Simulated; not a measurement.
The gradient vanishes at this geometry of [CH3]− (point group C3v).

```xyz
4

C      0.0000     0.0000     0.3186
H      1.0168     0.0000    -0.1062
H     -0.5084     0.8806    -0.1062
H     -0.5084    -0.8806    -0.1062
```
Charge -1, spin multiplicity 1.

A frequency calculation with Hartree-Fock/def2-TZVPD, restricted as run follows. What does it show?

Minimum. Vibrational wavenumbers (cm⁻¹): 1034, 1539, 1539, 2957, 2994, 2994.
